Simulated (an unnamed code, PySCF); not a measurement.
CH$_{7}$OPSi, singlet, at a GFN2-xTB geometry. Base run: PySCF with CASSCF(4,4)/STO-3G.

PySCF was given this input:
```python
from pyscf import gto, scf, mcscf
import numpy

mol = gto.Mole()
mol.atom = '''
    Si    0.20755373    0.92180372   -0.17501257
    P     1.42806732   -0.83459341    0.52071209
    O    -1.25271261    0.39740156   -0.64099964
    C    -2.08362302   -0.53678802   -0.01984250
    H     0.61769159    1.57690767   -1.40823580
    H     0.13843427    1.83684952    0.97134537
    H     2.60536074   -0.12624400    0.65406859
    H     1.76359003   -1.28070863   -0.74550106
    H    -2.65376425   -0.06243465    0.78260907
    H    -2.77392176   -0.92753441   -0.76864056
    H    -1.50071349   -1.36167082    0.40090114
'''
mol.basis = 'sto-3g'
mol.verbose = 4
mol.build()

mf = scf.RHF(mol)
mf.kernel()
mc = mcscf.CASSCF(mf, 4, 4)
mc.fix_spin_(ss=0.0)
mc.kernel()
occ = numpy.linalg.eigvalsh(mc.fcisolver.make_rdm1(mc.ci, mc.ncas, mc.nelecas))[::-1]
ss = mc.fcisolver.spin_square(mc.ci, mc.ncas, mc.nelecas)[0]
print('natural occupations', occ.round(4), ' <S^2>', round(ss, 4))
```

Programs used: unnamed code, PySCF; a row that names a program was run with it.

Each row names what was changed in the base input (with any setting that the change needs).

```
change                                                ΔE vs base (kcal/mol)                           natural occupations  <S^2> of the state
----------------------------------------------------  ---------------------  --------------------------------------------  ------------------
base                                                                  0.000                           1.98 1.97 0.03 0.03                0.00
active space = 8 electrons, 8 orbitals                           (withheld)                                    (withheld)                0.00
active space = 6 electrons, 6 orbitals                               -12.36                 1.98 1.98 1.97 0.03 0.02 0.02                0.00
fix_spin_ = off                                                       0.000                           1.98 1.97 0.03 0.03                0.00
active space = 8 electrons, 9 orbitals                               -24.79  1.98 1.98 1.97 1.97 0.03 0.03 0.02 0.02 0.00                0.00
active space = 6 electrons, 7 orbitals                               -12.96            1.98 1.98 1.97 0.03 0.02 0.02 0.00                0.00
conv_tol = 1e-5                                                       0.000                           1.98 1.97 0.03 0.03                0.00
solver = newton                                                       0.000                           1.98 1.97 0.03 0.03                0.00
code = unnamed; correction = SC-NEVPT2, all electrons             (withheld)                                             -                   -
state_average = 2 states                                         (withheld)                                             -                   -
start = MP2 natural orbitals                                          0.047                           1.98 1.97 0.03 0.02                0.00
```

**Question.** Some entries are withheld; supply them.

**Answer.** 
- active space = 8 electrons, 8 orbitals, ΔE vs base (kcal/mol): -23.94
- active space = 8 electrons, 8 orbitals, natural occupations: 1.98 1.98 1.97 1.97 0.03 0.03 0.02 0.02
- code = unnamed; correction = SC-NEVPT2, all electrons, ΔE vs base (kcal/mol): -88.0
- state_average = 2 states, ΔE vs base (kcal/mol): 7.92

Active orbitals are taken around the Fermi level unless the row says otherwise; CASSCF can end in different local minima, and two programs can end on different orbitals. State-averaged rows give the lowest state.
